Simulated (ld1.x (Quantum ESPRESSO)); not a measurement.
LDA (PZ) ultrasoft dataset for boron (B), non-relativistic all-electron reference.

- Element: boron (B)
- Generator: ld1.x (Quantum ESPRESSO) 7.5
- Type: ultrasoft
- Functional: LDA (PZ)
- Relativity: non-relativistic
- Frozen core: [He]
- Valence charge: 3
- Reference configuration: 2s2 2p1
- Partial waves: 2s (bound): rcut 1.40, rcutus 1.75 bohr; 2s channel at 0.55 Ry: rcut 1.40, rcutus 1.75 bohr; 2p (bound): rcut 3.40, rcutus 4.45 bohr; 2p channel at 1.25 Ry: rcut 3.40, rcutus 4.45 bohr
- Local potential: all-electron potential smoothed inside 1.70 bohr (lloc = -1)
- Core correction: Bessel-smoothed model core inside 1.05 bohr
- Augmentation charge: built from norm-conserving waves at rcut, not smoothed further

All-electron outer shells of the reference configuration (LDA (PZ), non-relativistic, ld1.x):

```csv
shell,level (eV),outermost node (bohr),outermost maximum (bohr)
2s,-9.39,0.46,1.52
2p,-3.72,–,1.55
```

Does the generator finish with these settings?

Yes, a potential is produced and its reference levels are reproduced.

Is the overlap operator S = 1 + Σ q|β⟩⟨β| positive definite (Bessel basis up to 400 Ry)?

Yes: its lowest eigenvalue is 0.47 (p channel).

Tests: 2s2 2p0; 2s1 2p0; 2s2 2p0.5; 2s2 2p1.3; 2s1 2p2; 2s1 2p1; 2s0 2p3. Which has the largest error in its energy relative to the reference configuration, and how large is it?

2s1 2p0, with +379 meV (all-electron minus pseudo) on +33.63 eV.

A Bessel basis up to 400 Ry misses an occupied level by 0.30 Ry, so cutoffs and ghosts were not judged.

Cost: the run behind this took 1.1 s of wall time on one thread (processor not recorded).
